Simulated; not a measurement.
Molecular dynamics of CH$_{7}$BClNO

input.yaml

```yaml
crystal:
  periodic: [false, false, false]
  atoms:
    - { symbol: B, position_ang: [0.013368, -0.037389, 0.199284] }
    - { symbol: "N", position_ang: [-0.055606, 0.166479, 1.720884] }
    - { symbol: H, position_ang: [-0.935238, -0.071129, 2.177727] }
    - { symbol: H, position_ang: [0.743552, -0.217688, 2.227429] }
    - { symbol: O, position_ang: [1.237539, -0.490299, -0.173512] }
    - { symbol: H, position_ang: [1.345423, -0.537078, -1.131099] }
    - { symbol: C, position_ang: [-1.316112, -0.097624, -0.624292] }
    - { symbol: H, position_ang: [-1.747516, -1.115174, -0.566641] }
    - { symbol: H, position_ang: [-2.06426, 0.616892, -0.25235] }
    - { symbol: H, position_ang: [-1.149332, 0.127758, -1.688739] }
    - { symbol: Cl, position_ang: [0.254042, 2.568827, 0.410626] }
    - { symbol: H, position_ang: [0.061739, 1.321027, 1.566182] }
basis:
  gaussian: { orbitals: def2-SVP }
hamiltonian:
  xc: r2scan
md:
  timestep: 0.5
  n_steps: 200
  ensemble: nve
  temperature: 100.0
  initial_velocities: maxwell_boltzmann
  seed: 5377
```

Command:

```bash
$ dft run input.yaml --threads 4 --pin off --max-ram 5120MiB --backend cpu --events-out ev --progress --plain --runs-dir out
```

It starts at the highest image of a converged band, a first-order saddle point between two minima.

Output, in part (one step line in 3, the closing report, with atoms numbered from 0):

```
md step     0: t =     0.00 fs  T =   100.0 K  F+E_penalty+E_count = -17878.36909904 eV  E_kin = 0.129260 eV  conserved = -17878.23983905 eV  (29 SCF iters)
md step     3: t =     1.50 fs  T =    87.1 K  F+E_penalty+E_count = -17878.35218491 eV  E_kin = 0.112611 eV  conserved = -17878.23957419 eV  (32 SCF iters)
md step     6: t =     3.00 fs  T =    70.9 K  F+E_penalty+E_count = -17878.33106936 eV  E_kin = 0.091646 eV  conserved = -17878.23942350 eV  (33 SCF iters)
md step     9: t =     4.50 fs  T =    64.7 K  F+E_penalty+E_count = -17878.32326320 eV  E_kin = 0.083574 eV  conserved = -17878.23968922 eV  (32 SCF iters)
md step    12: t =     6.00 fs  T =    47.9 K  F+E_penalty+E_count = -17878.30156274 eV  E_kin = 0.061970 eV  conserved = -17878.23959236 eV  (32 SCF iters)
md step    15: t =     7.50 fs  T =    29.0 K  F+E_penalty+E_count = -17878.27679608 eV  E_kin = 0.037453 eV  conserved = -17878.23934309 eV  (24 SCF iters)
md step    18: t =     9.00 fs  T =    28.5 K  F+E_penalty+E_count = -17878.27640796 eV  E_kin = 0.036871 eV  conserved = -17878.23953657 eV  (30 SCF iters)
md step    21: t =    10.50 fs  T =    31.1 K  F+E_penalty+E_count = -17878.27989092 eV  E_kin = 0.040233 eV  conserved = -17878.23965826 eV  (33 SCF iters)
md step    24: t =    12.00 fs  T =    25.9 K  F+E_penalty+E_count = -17878.27289503 eV  E_kin = 0.033436 eV  conserved = -17878.23945947 eV  (33 SCF iters)
md step    27: t =    13.50 fs  T =    29.1 K  F+E_penalty+E_count = -17878.27703235 eV  E_kin = 0.037575 eV  conserved = -17878.23945701 eV  (33 SCF iters)
md step    30: t =    15.00 fs  T =    41.1 K  F+E_penalty+E_count = -17878.29279068 eV  E_kin = 0.053151 eV  conserved = -17878.23963992 eV  (33 SCF iters)
md step    33: t =    16.50 fs  T =    47.4 K  F+E_penalty+E_count = -17878.30080966 eV  E_kin = 0.061263 eV  conserved = -17878.23954628 eV  (33 SCF iters)
md step    36: t =    18.00 fs  T =    54.2 K  F+E_penalty+E_count = -17878.30954059 eV  E_kin = 0.070043 eV  conserved = -17878.23949779 eV  (33 SCF iters)
md step    39: t =    19.50 fs  T =    66.5 K  F+E_penalty+E_count = -17878.32553940 eV  E_kin = 0.085963 eV  conserved = -17878.23957664 eV  (33 SCF iters)
md step    42: t =    21.00 fs  T =    76.9 K  F+E_penalty+E_count = -17878.33900337 eV  E_kin = 0.099349 eV  conserved = -17878.23965458 eV  (32 SCF iters)
md step    45: t =    22.50 fs  T =    77.6 K  F+E_penalty+E_count = -17878.33994749 eV  E_kin = 0.100310 eV  conserved = -17878.23963786 eV  (33 SCF iters)
md step    48: t =    24.00 fs  T =    70.1 K  F+E_penalty+E_count = -17878.33012169 eV  E_kin = 0.090550 eV  conserved = -17878.23957208 eV  (33 SCF iters)
md step    51: t =    25.50 fs  T =    60.3 K  F+E_penalty+E_count = -17878.31750848 eV  E_kin = 0.077938 eV  conserved = -17878.23957000 eV  (32 SCF iters)
md step    54: t =    27.00 fs  T =    48.9 K  F+E_penalty+E_count = -17878.30285133 eV  E_kin = 0.063247 eV  conserved = -17878.23960451 eV  (32 SCF iters)
md step    57: t =    28.50 fs  T =    34.0 K  F+E_penalty+E_count = -17878.28346520 eV  E_kin = 0.043957 eV  conserved = -17878.23950841 eV  (33 SCF iters)
md step    60: t =    30.00 fs  T =    25.0 K  F+E_penalty+E_count = -17878.27173208 eV  E_kin = 0.032338 eV  conserved = -17878.23939395 eV  (32 SCF iters)
md step    63: t =    31.50 fs  T =    31.1 K  F+E_penalty+E_count = -17878.27976032 eV  E_kin = 0.040203 eV  conserved = -17878.23955699 eV  (32 SCF iters)
md step    66: t =    33.00 fs  T =    38.0 K  F+E_penalty+E_count = -17878.28880528 eV  E_kin = 0.049149 eV  conserved = -17878.23965587 eV  (33 SCF iters)
md step    69: t =    34.50 fs  T =    37.7 K  F+E_penalty+E_count = -17878.28820041 eV  E_kin = 0.048737 eV  conserved = -17878.23946363 eV  (33 SCF iters)
md step    72: t =    36.00 fs  T =    45.1 K  F+E_penalty+E_count = -17878.29783628 eV  E_kin = 0.058308 eV  conserved = -17878.23952818 eV  (33 SCF iters)
md step    75: t =    37.50 fs  T =    54.6 K  F+E_penalty+E_count = -17878.31032070 eV  E_kin = 0.070606 eV  conserved = -17878.23971450 eV  (30 SCF iters)
md step    78: t =    39.00 fs  T =    51.6 K  F+E_penalty+E_count = -17878.30616396 eV  E_kin = 0.066655 eV  conserved = -17878.23950939 eV  (32 SCF iters)
md step    81: t =    40.50 fs  T =    53.2 K  F+E_penalty+E_count = -17878.30816665 eV  E_kin = 0.068770 eV  conserved = -17878.23939631 eV  (33 SCF iters)
md step    84: t =    42.00 fs  T =    68.7 K  F+E_penalty+E_count = -17878.32847744 eV  E_kin = 0.088801 eV  conserved = -17878.23967688 eV  (33 SCF iters)
md step    87: t =    43.50 fs  T =    74.0 K  F+E_penalty+E_count = -17878.33536952 eV  E_kin = 0.095660 eV  conserved = -17878.23970980 eV  (32 SCF iters)
md step    90: t =    45.00 fs  T =    66.6 K  F+E_penalty+E_count = -17878.32552339 eV  E_kin = 0.086096 eV  conserved = -17878.23942707 eV  (32 SCF iters)
md step    93: t =    46.50 fs  T =    68.9 K  F+E_penalty+E_count = -17878.32858821 eV  E_kin = 0.088997 eV  conserved = -17878.23959155 eV  (32 SCF iters)
md step    96: t =    48.00 fs  T =    68.0 K  F+E_penalty+E_count = -17878.32761286 eV  E_kin = 0.087870 eV  conserved = -17878.23974304 eV  (32 SCF iters)
md step    99: t =    49.50 fs  T =    51.7 K  F+E_penalty+E_count = -17878.30630146 eV  E_kin = 0.066842 eV  conserved = -17878.23945902 eV  (33 SCF iters)
md step   102: t =    51.00 fs  T =    44.2 K  F+E_penalty+E_count = -17878.29652724 eV  E_kin = 0.057149 eV  conserved = -17878.23937810 eV  (32 SCF iters)
md step   105: t =    52.50 fs  T =    53.3 K  F+E_penalty+E_count = -17878.30853238 eV  E_kin = 0.068919 eV  conserved = -17878.23961386 eV  (32 SCF iters)
md step   108: t =    54.00 fs  T =    59.7 K  F+E_penalty+E_count = -17878.31673083 eV  E_kin = 0.077150 eV  conserved = -17878.23958128 eV  (33 SCF iters)
md step   111: t =    55.50 fs  T =    65.5 K  F+E_penalty+E_count = -17878.32406444 eV  E_kin = 0.084635 eV  conserved = -17878.23942899 eV  (32 SCF iters)
md step   114: t =    57.00 fs  T =    82.7 K  F+E_penalty+E_count = -17878.34647260 eV  E_kin = 0.106883 eV  conserved = -17878.23958913 eV  (33 SCF iters)
md step   117: t =    58.50 fs  T =    98.1 K  F+E_penalty+E_count = -17878.36653385 eV  E_kin = 0.126867 eV  conserved = -17878.23966652 eV  (32 SCF iters)
md step   120: t =    60.00 fs  T =   104.7 K  F+E_penalty+E_count = -17878.37488228 eV  E_kin = 0.135372 eV  conserved = -17878.23951028 eV  (31 SCF iters)
md step   123: t =    61.50 fs  T =   115.4 K  F+E_penalty+E_count = -17878.38867660 eV  E_kin = 0.149182 eV  conserved = -17878.23949500 eV  (32 SCF iters)
md step   126: t =    63.00 fs  T =   132.3 K  F+E_penalty+E_count = -17878.41065105 eV  E_kin = 0.171055 eV  conserved = -17878.23959593 eV  (31 SCF iters)
md step   129: t =    64.50 fs  T =   146.2 K  F+E_penalty+E_count = -17878.42862901 eV  E_kin = 0.189014 eV  conserved = -17878.23961485 eV  (31 SCF iters)
md step   132: t =    66.00 fs  T =   154.8 K  F+E_penalty+E_count = -17878.43959539 eV  E_kin = 0.200040 eV  conserved = -17878.23955528 eV  (29 SCF iters)
md step   135: t =    67.50 fs  T =   163.3 K  F+E_penalty+E_count = -17878.45065701 eV  E_kin = 0.211105 eV  conserved = -17878.23955163 eV  (32 SCF iters)
md step   138: t =    69.00 fs  T =   172.5 K  F+E_penalty+E_count = -17878.46262610 eV  E_kin = 0.223013 eV  conserved = -17878.23961260 eV  (32 SCF iters)
md step   141: t =    70.50 fs  T =   178.3 K  F+E_penalty+E_count = -17878.47001410 eV  E_kin = 0.230471 eV  conserved = -17878.23954331 eV  (32 SCF iters)
md step   144: t =    72.00 fs  T =   187.5 K  F+E_penalty+E_count = -17878.48173246 eV  E_kin = 0.242307 eV  conserved = -17878.23942505 eV  (33 SCF iters)
md step   147: t =    73.50 fs  T =   211.0 K  F+E_penalty+E_count = -17878.51222989 eV  E_kin = 0.272763 eV  conserved = -17878.23946691 eV  (33 SCF iters)
md step   150: t =    75.00 fs  T =   244.4 K  F+E_penalty+E_count = -17878.55559922 eV  E_kin = 0.315965 eV  conserved = -17878.23963461 eV  (29 SCF iters)
md step   153: t =    76.50 fs  T =   273.7 K  F+E_penalty+E_count = -17878.59332241 eV  E_kin = 0.353765 eV  conserved = -17878.23955717 eV  (31 SCF iters)
md step   156: t =    78.00 fs  T =   304.5 K  F+E_penalty+E_count = -17878.63312961 eV  E_kin = 0.393629 eV  conserved = -17878.23950063 eV  (31 SCF iters)
md step   159: t =    79.50 fs  T =   341.1 K  F+E_penalty+E_count = -17878.68063725 eV  E_kin = 0.440951 eV  conserved = -17878.23968631 eV  (32 SCF iters)
md step   162: t =    81.00 fs  T =   368.6 K  F+E_penalty+E_count = -17878.71612732 eV  E_kin = 0.476458 eV  conserved = -17878.23966903 eV  (32 SCF iters)
md step   165: t =    82.50 fs  T =   388.7 K  F+E_penalty+E_count = -17878.74192365 eV  E_kin = 0.502442 eV  conserved = -17878.23948192 eV  (32 SCF iters)
md step   168: t =    84.00 fs  T =   417.6 K  F+E_penalty+E_count = -17878.77929172 eV  E_kin = 0.539730 eV  conserved = -17878.23956204 eV  (31 SCF iters)
md step   171: t =    85.50 fs  T =   448.0 K  F+E_penalty+E_count = -17878.81888569 eV  E_kin = 0.579113 eV  conserved = -17878.23977297 eV  (32 SCF iters)
md step   174: t =    87.00 fs  T =   461.6 K  F+E_penalty+E_count = -17878.83634132 eV  E_kin = 0.596635 eV  conserved = -17878.23970682 eV  (33 SCF iters)
md step   177: t =    88.50 fs  T =   463.8 K  F+E_penalty+E_count = -17878.83912245 eV  E_kin = 0.599534 eV  conserved = -17878.23958796 eV  (33 SCF iters)
md step   180: t =    90.00 fs  T =   464.4 K  F+E_penalty+E_count = -17878.84009964 eV  E_kin = 0.600337 eV  conserved = -17878.23976286 eV  (33 SCF iters)
md step   183: t =    91.50 fs  T =   449.8 K  F+E_penalty+E_count = -17878.82115595 eV  E_kin = 0.581363 eV  conserved = -17878.23979275 eV  (32 SCF iters)
md step   186: t =    93.00 fs  T =   418.0 K  F+E_penalty+E_count = -17878.77985598 eV  E_kin = 0.540277 eV  conserved = -17878.23957850 eV  (31 SCF iters)
md step   189: t =    94.50 fs  T =   388.7 K  F+E_penalty+E_count = -17878.74199155 eV  E_kin = 0.502434 eV  conserved = -17878.23955728 eV  (31 SCF iters)
md step   192: t =    96.00 fs  T =   364.7 K  F+E_penalty+E_count = -17878.71119107 eV  E_kin = 0.471441 eV  conserved = -17878.23975016 eV  (31 SCF iters)
md step   195: t =    97.50 fs  T =   330.4 K  F+E_penalty+E_count = -17878.66681142 eV  E_kin = 0.427129 eV  conserved = -17878.23968245 eV  (31 SCF iters)
md step   198: t =    99.00 fs  T =   293.1 K  F+E_penalty+E_count = -17878.61824493 eV  E_kin = 0.378798 eV  conserved = -17878.23944696 eV  (31 SCF iters)
md step   200: t =   100.00 fs  T =   277.6 K  F+E_penalty+E_count = -17878.59828367 eV  E_kin = 0.358772 eV  conserved = -17878.23951179 eV  (29 SCF iters)
Total energy: -17878.59829292 eV, -657.0263687155 hartree
Atom 0 at     0.052885     0.546712     0.199163 Å, force    -0.577965    -2.158223     0.251528 eV/Å
Atom 1 at    -0.109633     0.026329     1.891560 Å, force    -0.138817     0.709696    -0.112849 eV/Å
Atom 2 at    -0.949841    -0.522820     2.099694 Å, force     0.205757    -0.024289    -0.156509 eV/Å
Atom 3 at     0.729016    -0.547527     2.002219 Å, force    -0.031774    -0.075780     0.184566 eV/Å
Atom 4 at     1.203509    -0.223304    -0.114146 Å, force     0.505548    -0.236745     0.198694 eV/Å
Atom 5 at     1.404504    -0.211778    -1.053107 Å, force    -0.020030     0.061141    -0.114731 eV/Å
Atom 6 at    -1.269309     0.113452    -0.554803 Å, force    -0.253955    -1.164227     0.504613 eV/Å
Atom 7 at    -1.336245    -0.986692    -0.390739 Å, force    -0.274262     0.139668    -0.318538 eV/Å
Atom 8 at    -2.208133     0.552958    -0.215461 Å, force    -0.279414     0.272986     0.271829 eV/Å
Atom 9 at    -1.241743     0.283652    -1.628645 Å, force     0.216730     0.071370    -0.508535 eV/Å
Atom 10 at     0.261122     2.275005     0.263368 Å, force     0.547810     2.853857     0.263104 eV/Å
Atom 11 at    -0.082780     0.820754     2.556744 Å, force     0.100371    -0.449454    -0.463172 eV/Å
Dipole moment:    -0.164198    -0.521539     0.682559 e Å
```

The run went to its last step. The conserved energy stayed within 0.042 meV per atom of its start (net change 0.027 meV per atom), so the integration is sound. The kinetic energy rose, since the run started high on the potential surface and went downhill. A run of 0.1 ps of so small a system gives no equilibrium averages. The orbitals stay closed-shell, which can raise the energy where a bond breaks towards radicals; this wasn't checked here.

Between its relaxed ends the band would form B1–Cl11, N2–H12 and break Cl11–H12. These pairs go: B1–Cl11 2.63 → 1.74 Å, N2–H12 1.17 → 1.04 Å, Cl11–H12 1.71 → 2.74 Å. In the last frame they stand as after the step (other bonds may differ from the relaxed reactants and products). It ends as one piece, CH7BClNO. Pairs count as bonded within 1.25 times the sum of covalent radii (0.12 Å more for H–H).

Last frame:

```xyz
12
Properties=species:S:1:pos:R:3
B 0.053 0.547 0.199
N -0.110 0.026 1.892
H -0.950 -0.523 2.100
H 0.729 -0.547 2.002
O 1.204 -0.223 -0.114
H 1.405 -0.212 -1.053
C -1.269 0.114 -0.555
H -1.336 -0.987 -0.391
H -2.208 0.553 -0.215
H -1.242 0.284 -1.629
Cl 0.261 2.275 0.263
H -0.083 0.821 2.557
```

Run time: 6 min on 4 threads of Arm Neoverse V2 (shared host), peak memory 0.17 GiB.
